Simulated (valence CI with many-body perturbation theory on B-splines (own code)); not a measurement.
**E1 line list for At77+**

Calculated by configuration interaction combined with many-body perturbation theory (CI+MBPT): six valence electrons over a frozen Dirac-Fock core [He], a basis of 9 s, 9 p, 8 d, 6 f, 3 g, 1 h functions for each j, with the one-electron correlation potential Σ1, the two-electron term Σ2, the three-electron term Σ3, Breit, model QED; selected CI, second order for the rest, scaled by the run's own slope (own B-spline code, finite nucleus).

No measured spectrum was set against this ion. As an estimate, large intervals hold to a few tenths of a per cent, small ones and those within an open d or f shell to about a per cent. Among the levels kept, up to 1900 cm⁻¹ of a level comes from second order outside the variational space, and about a tenth of that is noise between levels of different J, which matters for small intervals.

Lines 101 to 150 of 227 in falling wavelength, among levels below 1093.5 Ry, chosen from the strongest by gf and those to the six lowest levels. Wavelengths and rates use the calculated energies. Electric multipoles are in the length gauge with retardation, E1 and E2 with the static RPA response of the core. Weak lines are less certain than strong ones. Lines between different terms over intervals too small for the method are left out, as are lines whose strength nearly cancels. The highest levels of a list are the least certain.

Levels are named by their leading jj configuration (3d3/2^4 stands for four electrons in 3d with j = 3/2), which in mixed levels can hold well under half, so a name can repeat and another be missing. Letters in brackets count levels of one name in rising energy.

```csv
λ vac (nm),Upper,Lower,A (s⁻¹),S (a.u.)
1.113,(2s^2 2p1/2^2 2p3/2 3d5/2) J=2,(2s^2 2p1/2^2 2p3/2 3p1/2) J=1,5.65e+09,1.92e-05
1.096,(2s^2 2p1/2^2 2p3/2 3d5/2) J=3,(2s^2 2p1/2^2 2p3/2 3p1/2) J=2,2.87e+10,1.31e-04
0.7156,(2s^2 2p1/2 2p3/2^2 3s) J=3,(2s^2 2p1/2^2 2p3/2 3p3/2) J=2,1.60e+10,2.02e-05
0.5826,(2s^2 2p3/2^4) J=0,(2s 2p1/2^2 2p3/2^3) J=1,2.65e+11,2.58e-05
0.4387,(2s^2 2p1/2 2p3/2^2 3p1/2) J=2 [a],(2s^2 2p1/2^2 2p3/2 3s) J=2,3.61e+10,7.53e-06
0.4298,(2s^2 2p1/2 2p3/2^2 3p1/2) J=2 [b],(2s^2 2p1/2^2 2p3/2 3s) J=1,1.92e+11,3.76e-05
0.4282,(2s^2 2p1/2 2p3/2^2 3p1/2) J=2 [b],(2s^2 2p1/2^2 2p3/2 3s) J=2,1.04e+11,2.02e-05
0.4190,(2s^2 2p1/2 2p3/2^2 3p1/2) J=0,(2s^2 2p1/2^2 2p3/2 3s) J=1,3.96e+11,1.44e-05
0.3989,(2s 2p1/2^2 2p3/2^2 3s) J=3,(2s^2 2p1/2^2 2p3/2 3s) J=2,1.24e+13,2.72e-03
0.3979,(2s 2p1/2^2 2p3/2^2 3p1/2) J=2 [a],(2s^2 2p1/2^2 2p3/2 3p1/2) J=2,1.38e+12,2.14e-04
0.3978,(2s 2p1/2^2 2p3/2^2 3p1/2) J=3,(2s^2 2p1/2^2 2p3/2 3p1/2) J=2,1.21e+13,2.62e-03
0.3978,(2s 2p1/2^2 2p3/2^2 3p1/2) J=2 [a],(2s^2 2p1/2^2 2p3/2 3p1/2) J=1,1.09e+13,1.70e-03
0.3955,(2s 2p1/2^2 2p3/2^2 3s) J=2 [a],(2s^2 2p1/2^2 2p3/2 3s) J=1,7.09e+12,1.08e-03
0.3941,(2s 2p1/2^2 2p3/2^2 3s) J=2 [a],(2s^2 2p1/2^2 2p3/2 3s) J=2,7.24e+12,1.09e-03
0.3882,(2s 2p1/2^2 2p3/2^3) J=2,(2s^2 2p1/2^2 2p3/2^2) J=2,3.94e+13,5.69e-03
0.3863,(2s 2p1/2 2p3/2^4) J=0,(2s^2 2p1/2 2p3/2^3) J=1,7.89e+13,2.24e-03
0.3849,(2s 2p1/2^2 2p3/2^3) J=1,(2s^2 2p1/2^2 2p3/2^2) J=0,2.55e+13,2.15e-03
0.3836,(2s 2p1/2^2 2p3/2^2 3s) J=1 [a],(2s^2 2p1/2^2 2p3/2 3s) J=1,5.86e+12,4.90e-04
0.3834,(2s 2p1/2 2p3/2^4) J=1,(2s^2 2p1/2 2p3/2^3) J=2,6.98e+13,5.83e-03
0.3829,(2p1/2^2 2p3/2^4) J=0,(2s 2p1/2^2 2p3/2^3) J=1,1.59e+14,4.41e-03
0.3825,(2s 2p1/2^2 2p3/2^2 3s) J=1 [b],(2s^2 2p1/2^2 2p3/2 3s) J=1,6.95e+13,5.76e-03
0.3823,(2s 2p1/2^2 2p3/2^2 3s) J=1 [a],(2s^2 2p1/2^2 2p3/2 3s) J=2,3.71e+13,3.07e-03
0.3820,(2s 2p1/2^2 2p3/2^2 3p1/2) J=1 [a],(2s^2 2p1/2^2 2p3/2 3p1/2) J=2,3.70e+13,3.05e-03
0.3819,(2s 2p1/2^2 2p3/2^2 3p1/2) J=1 [b],(2s^2 2p1/2^2 2p3/2 3p1/2) J=2,1.25e+13,1.03e-03
0.3819,(2s 2p1/2^2 2p3/2^2 3p1/2) J=1 [a],(2s^2 2p1/2^2 2p3/2 3p1/2) J=1,5.58e+12,4.60e-04
0.3819,(2s 2p1/2^2 2p3/2^2 3p1/2) J=1 [b],(2s^2 2p1/2^2 2p3/2 3p1/2) J=1,6.85e+13,5.65e-03
0.3818,(2s 2p1/2^2 2p3/2^2 3p1/2) J=0,(2s^2 2p1/2^2 2p3/2 3p1/2) J=1,4.21e+13,1.16e-03
0.3818,(2s 2p1/2^2 2p3/2^2 3p1/2) J=2 [b],(2s^2 2p1/2^2 2p3/2 3p1/2) J=2,7.25e+13,9.95e-03
0.3817,(2s 2p1/2^2 2p3/2^2 3p1/2) J=2 [b],(2s^2 2p1/2^2 2p3/2 3p1/2) J=1,7.93e+12,1.09e-03
0.3815,(2s 2p1/2^2 2p3/2^2 3s) J=2 [b],(2s^2 2p1/2^2 2p3/2 3s) J=1,1.08e+13,1.48e-03
0.3813,(2s 2p1/2 2p3/2^4) J=1,(2s^2 2p1/2 2p3/2^3) J=1,1.32e+13,1.08e-03
0.3812,(2s 2p1/2^2 2p3/2^2 3s) J=1 [b],(2s^2 2p1/2^2 2p3/2 3s) J=2,1.21e+13,9.92e-04
0.3802,(2s 2p1/2^2 2p3/2^2 3s) J=2 [b],(2s^2 2p1/2^2 2p3/2 3s) J=2,6.62e+13,8.98e-03
0.3782,(2s 2p1/2^2 2p3/2^2 3s) J=0,(2s^2 2p1/2^2 2p3/2 3s) J=1,4.01e+13,1.07e-03
0.3761,(2s 2p1/2^2 2p3/2^3) J=1,(2s^2 2p1/2^2 2p3/2^2) J=2,7.11e+13,5.60e-03
0.2115,(2s 2p1/2 2p3/2^4) J=1,(2s^2 2p1/2^2 2p3/2^2) J=0,9.93e+08,1.39e-08
0.2089,(2s 2p1/2 2p3/2^4) J=1,(2s^2 2p1/2^2 2p3/2^2) J=2,1.57e+11,2.12e-06
0.1500,(2s^2 2p1/2^2 2p3/2 3p1/2) J=1,(2s 2p1/2^2 2p3/2^3) J=1,9.70e+09,4.84e-08
0.1500,(2s^2 2p1/2^2 2p3/2 3p1/2) J=2,(2s 2p1/2^2 2p3/2^3) J=1,3.47e+10,2.89e-07
0.1481,(2s^2 2p1/2^2 2p3/2 3p1/2) J=1,(2s 2p1/2^2 2p3/2^3) J=2,5.61e+10,2.70e-07
0.1481,(2s^2 2p1/2^2 2p3/2 3p1/2) J=2,(2s 2p1/2^2 2p3/2^3) J=2,3.85e+09,3.08e-08
0.1424,(2s^2 2p1/2^2 2p3/2 3s) J=2,(2s^2 2p1/2 2p3/2^3) J=2,6.74e+09,4.80e-08
0.1422,(2s^2 2p1/2^2 2p3/2 3s) J=1,(2s^2 2p1/2 2p3/2^3) J=2,3.08e+09,1.31e-08
0.1421,(2s^2 2p1/2^2 2p3/2 3s) J=2,(2s^2 2p1/2 2p3/2^3) J=1,1.37e+09,9.68e-09
0.1419,(2s^2 2p1/2^2 2p3/2 3s) J=1,(2s^2 2p1/2 2p3/2^3) J=1,1.07e+10,4.53e-08
0.1372,(2s^2 2p1/2^2 2p3/2 3p3/2) J=1,(2s 2p1/2^2 2p3/2^3) J=1,8.21e+09,3.14e-08
0.1366,(2s^2 2p1/2^2 2p3/2 3p3/2) J=2,(2s 2p1/2^2 2p3/2^3) J=1,3.61e+09,2.27e-08
0.1362,(2s^2 2p1/2^2 2p3/2 3p3/2) J=0,(2s 2p1/2^2 2p3/2^3) J=1,4.16e+11,5.19e-07
0.1356,(2s^2 2p1/2^2 2p3/2 3p3/2) J=3,(2s 2p1/2^2 2p3/2^3) J=2,4.57e+10,3.94e-07
0.1356,(2s^2 2p1/2^2 2p3/2 3p3/2) J=1,(2s 2p1/2^2 2p3/2^3) J=2,1.20e+11,4.42e-07
```

The calculation behind this took 5.1 min of wall time on one thread of Intel Xeon at 2.3 GHz. The host was shared, so the time is rough.
